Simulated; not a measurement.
Neutral neptunium, 93 electrons, occupied as [Hg] 5f6 6p4 6d1 7s2 (not the ground configuration). Calculated with a radial shooting solver on a logarithmic mesh with Libxc functionals: Dirac Kohn-Sham, PBEsol, spin-unpolarised, spherical densities, finite nucleus; open shells are shared between the two j in proportion to 2j + 1; Fermi nuclear charge, rms radius 5.7436 fm.

Normalised radial functions P(r) = r R(r) (large component), r in bohr:

r,6p1/2,6d3/2,7p1/2
0.002062,0.0221,0.0001,0.0059
0.002885,0.0309,0.0002,0.0082
0.004037,0.0436,0.0004,0.0116
0.005649,0.0617,0.0009,0.0164
0.007842,0.0857,0.0020,0.0228
0.01097,0.1168,0.0044,0.0311
0.01536,0.1500,0.0094,0.0400
0.02149,0.1729,0.0196,0.0461
0.03007,0.1606,0.0383,0.0428
0.04208,0.0827,0.0678,0.0220
0.05888,-0.0670,0.1031,-0.0179
0.0824,-0.2160,0.1220,-0.0576
0.1153,-0.2038,0.0843,-0.0541
0.1613,0.0585,-0.0305,0.0159
0.2258,0.3262,-0.1537,0.0868
0.3159,0.1627,-0.1348,0.0418
0.4421,-0.3446,0.0722,-0.0933
0.6186,-0.4446,0.2598,-0.1128
0.8657,0.1812,0.1670,0.0628
1.211,0.8326,-0.1771,0.2119
1.682,0.8733,-0.4959,0.1220
2.353,0.4867,-0.6093,-0.1595
3.293,0.1528,-0.5181,-0.4166
4.608,0.0251,-0.3334,-0.4878
6.448,0.0018,-0.1543,-0.3593
9.023,0.0000,-0.0487,-0.1766
12.63,0.0000,-0.0092,-0.0538
17.67,0.0000,-0.0009,-0.0092

6p1/2: eigenvalue -30.577 eV, 4 radial nodes at r = 0.0514, 0.152, 0.354, 0.801 bohr, <r> = 1.63 bohr, 90 % of the charge inside 2.35 bohr. 6d3/2: eigenvalue -2.692 eV, 3 radial nodes at r = 0.150, 0.401, 1.03 bohr, <r> = 3.13 bohr, 90 % of the charge inside 4.94 bohr. 7p1/2 (empty): eigenvalue -1.646 eV, 5 radial nodes at r = 0.0514, 0.152, 0.352, 0.784, 1.97 bohr, <r> = 5.24 bohr, 90 % of the charge inside 7.87 bohr.

The run behind this took 0.36 s of wall time on one thread (processor not recorded).
